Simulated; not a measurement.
Program: an electronic-structure code.

The input (input.yaml):

```yaml
crystal:
  periodic: [false, false, false]
  atoms:
    - { symbol: W, position_ang: [0.17713, 0.044861, 0.398987] }
    - { symbol: Cl, position_ang: [0.863185, 0.230633, 2.646526] }
    - { symbol: H, position_ang: [1.592322, -0.035583, -0.483521] }
    - { symbol: O, position_ang: [-0.180315, 1.808507, 0.086614] }
    - { symbol: H, position_ang: [-0.524124, 2.675636, -0.041398] }
    - { symbol: H, position_ang: [-0.980194, -0.272575, -1.143632] }
    - { symbol: F, position_ang: [-0.098149, -1.786227, 0.53359] }
    - { symbol: H, position_ang: [-0.262856, -0.298152, -1.485865] }
basis:
  gaussian: { orbitals: def2-SVP }
hamiltonian:
  xc: hf
neb:
  order_check: false
  images: 5
  f_tol: 0.03
  max_iterations: 8
  initial_path: linear
  final_atoms:
    - { symbol: H, position_ang: [-0.74682314, -0.08155748, -2.1884522] }
    - { symbol: F, position_ang: [1.01467206, -1.49134373, -0.82191163] }
    - { symbol: H, position_ang: [-1.32299745, -0.51229856, 0.18827052] }
    - { symbol: H, position_ang: [-0.14224353, 2.8011984, -0.36973447] }
    - { symbol: O, position_ang: [-0.21549448, 1.87002309, -0.47808691] }
    - { symbol: H, position_ang: [0.51524153, -0.42641237, 2.73383592] }
    - { symbol: Cl, position_ang: [1.48154496, 0.14819384, 2.13322033] }
    - { symbol: W, position_ang: [0.00309906, 0.05929682, -0.68584057] }
```

Run as:

```bash
$ dft run input.yaml --threads 1 --pin off --max-ram 2048MiB --backend cpu --events-out ev --progress --plain --runs-dir out
```

What happens when this is run?

The input was rejected before any iteration.

```
Error: 6 input errors — fix all and re-run
  1. invalid value for `neb.final_atoms`: atom 0 is H but atom 0 of crystal.atoms is W — the final endpoint must list the same atoms in the same order
  2. invalid value for `neb.final_atoms`: atom 1 is F but atom 1 of crystal.atoms is Cl — the final endpoint must list the same atoms in the same order
  3. invalid value for `neb.final_atoms`: atom 3 is H but atom 3 of crystal.atoms is O — the final endpoint must list the same atoms in the same order
  4. invalid value for `neb.final_atoms`: atom 4 is O but atom 4 of crystal.atoms is H — the final endpoint must list the same atoms in the same order
  5. invalid value for `neb.final_atoms`: atom 6 is Cl but atom 6 of crystal.atoms is F — the final endpoint must list the same atoms in the same order
  6. invalid value for `neb.final_atoms`: atom 7 is W but atom 7 of crystal.atoms is H — the final endpoint must list the same atoms in the same order
```

The run behind this (8 atoms in its input) lasted 0.02 s of wall time on one thread of Arm Neoverse V2. The host was shared, and the program was a development build.
